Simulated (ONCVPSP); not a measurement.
## americium (Am): excitation energies, all-electron against ONCV

```json
{
  "Element": "Am (Z = 95)",
  "Generator": "ONCVPSP 4.0.1",
  "Type": "optimised norm-conserving Vanderbilt (ONCV)",
  "Functional": "LDA (Perdew-Wang 92)",
  "Relativity": "scalar-relativistic",
  "Frozen core": "[Xe] 4f14 5d10",
  "Valence charge": "17",
  "Reference configuration": "5f7 6s2 6p6 6d1 7s1",
  "Partial waves": "6s+7s: rc 1.85 bohr, ncon 3, nbas 7, qcut 4.9 1/bohr, 2 projectors; 6p: rc 2.10 bohr, ncon 4, nbas 7, qcut 5.6 1/bohr, 1 projector; 6d: rc 4.00 bohr, ncon 4, nbas 9, qcut 3.2 1/bohr, 2 projectors, debl 3.6 Ha; 5f: rc 1.20 bohr, ncon 5, nbas 10, qcut 9.1 1/bohr, local",
  "Local potential": "the f channel",
  "Core correction": "Teter function, fcfact 5.5, rcfact 1.3"
}
```

Energies are relative to the spin-unpolarised reference configuration 5f7 6s2 6p6 6d1 7s1; without spin polarisation the order of configurations can differ from experiment. Not all tests gave a result: 1 of 4 tests not solved or not reliable.

| valence configuration | charge | ΔE all-electron (eV) | error AE − PS (meV) |
| --- | --- | --- | --- |
| 5f7 6s2 6p6 6d0 7s2 | 0 | -2.746 | +5.3 |
| 5f7 6s2 6p6 6d0 7s1 | +1 | 3.895 | +4.2 |
| 5f7 6s2 6p6 6d0 7s1.5 | +0.5 | -0.084 | +4.7 |

Note: ghosts flagged at negative energy: s at -1122.5 eV, p at -188.1 eV, d at -18.2 eV; GHOST(+) flagged for s at 78.7 eV. A true bound ghost makes a file unfit for plane-wave use.

Timing: the ONCVPSP run behind this needed 5.7 s of wall time on one thread (processor not recorded).
